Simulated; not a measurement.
A set of 12 reactions (group exchange), with CCSD(T)/CBS values in kJ/mol:

```csv
reaction,ΔE
`[SiH3]CI` + `C=C(F)CCl` → `C=C(F)C[SiH3]` + `ClCI`,11.6
`B[C@@H](F)[Si@@H](N)F` + `[F][InH2]` → `[BH2][InH][F]` + `N[SiH](F)CF`,25.8
`C[B](C)[AlH2]` + `C=C(F)CS` → `C[B](F)[AlH2]` + `C=C(C)CS`,-180.0
`F[B]([AlH2])[SiH3]` + `NCF` → `NC(F)[B](F)[AlH2]` + SiH₄,-62.9
`B[SiH](C)BF` + `C=NCO` → `B[SiH](C)N=C` + `OCBF`,-95.4
`[OH][Al]([F])[CH2]Cl` + CH₄ → `[CH3][Al]([OH])[CH2]Cl` + H–F,186.6
`CB[Si](F)(F)F` + `O[SiH](F)[SiH3]` → `C[SiH2][SiH](O)F` + `B[Si](F)(F)F`,15.0
`O[SiH2]S` + `C=NC` → `C/N=C\[SiH2]S` + H₂O,113.9
`BCCO` + `CBCOC` → `BCBC` + `COCCO`,-37.6
`CCC[SiH2]S` + `CC#N` → `CCCCC#N` + `[SiH3]S`,37.5
`C[O][In]([NH2])[NH2]` + CH₄ → `C[O][In]([CH3])[NH2]` + NH₃,18.6
`C#[C][AlH][F]` + CH₄ → `C#[C][AlH][CH3]` + H–F,191.9
```

Calculated with an electronic-structure code (gas phase, PBE0-D4/def2-TZVP geometries, no zero-point term in ΔE). CCSD(T)/CBS is the MP2 limit (def2-TZVPP, def2-QZVPP) plus CCSD(T) − MP2 in def2-TZVPP, frozen cores. This one scheme is used for every species. Functionals use def2-TZVPP. B3LYP here is the variant with VWN-RPA as its local correlation; programs differ in this. def2 core potentials past Kr. For I, In outer-core shells are correlated without core-valence functions, which leaves a few kJ/mol of doubt a bond. One conformer a species, not always the lowest. Close contacts that the SMILES don't draw, and that count in the energies: Al···N 2.15 Å in `NC(F)[B](F)[AlH2]`; Cl···Al 2.59 Å in `[OH][Al]([F])[CH2]Cl`; Cl···Al 2.60 Å in `[CH3][Al]([OH])[CH2]Cl`.

Q: Give the mean, mean absolute and largest difference (level minus CCSD(T)/CBS, kJ/mol) for: r2SCAN-D4, B3LYP-D4, ωB97X-V, B2PLYP, PBE, PBE0, HF/def2-TZVPP, SCS-MP2/def2-TZVPP, CCSD/def2-TZVPP, HF/def2-QZVPP, MP2/def2-QZVPP, SCS-MP2/def2-QZVPP, HF/CBS(def2), MP2/CBS(def2). (Best estimate.)

A: the program gave:
```
             level  mean  mean absolute  largest
         r2SCAN-D4   4.0            4.9     13.0
          B3LYP-D4   3.6            4.3      8.1
           ωB97X-V   2.4            3.2      8.9
            B2PLYP   3.7            4.4     10.8
               PBE   4.1            7.7     17.9
              PBE0   2.6            5.1     12.5
     HF/def2-TZVPP   5.8           10.1     30.2
SCS-MP2/def2-TZVPP   0.3            3.7      8.5
   CCSD/def2-TZVPP   0.9            2.0      7.1
     HF/def2-QZVPP   6.0           10.6     30.9
    MP2/def2-QZVPP  -1.5            3.0     -8.1
SCS-MP2/def2-QZVPP   0.2            3.8      7.4
      HF/CBS(def2)   6.1           10.6     30.9
     MP2/CBS(def2)  -1.7            2.8     -9.4
```

The largest T1 diagnostic in the set is 0.016, for `[F][InH2]` (customary mark 0.02).

CCSD(T)/CBS is a level of theory with its own doubt, and the functionals carry their triple-zeta basis error, so these figures describe this set and don't rank the functionals.

Wall-clock times of runs on species here (2 to 15 atoms): PBE0-D4/def2-TZVPP single point (45 runs), 0.15 to 12 s each on 2 to 4 threads, plus one NVIDIA H100 GPU for 3 of the runs; wB97X-V/def2-TZVPP single point (45 runs), 0.4 to 22 s each on 2 to 4 threads, plus one NVIDIA H100 GPU for 3 of the runs; MP2/def2-QZVPP single point (36 runs), 3.8 to 65 s each on 2 to 4 threads, plus one NVIDIA H100 GPU for 4 of the runs; PBE0-D4/def2-TZVP vibrational analysis (35 runs), 0.8 s to 6.2 min each on 2 to 4 threads, plus one NVIDIA H100 GPU for 2 of the runs. They ran on various AMD EPYC, Arm Neoverse and Intel Xeon processors (where recorded). Some hosts and some GPUs were shared, and the program was a development build.
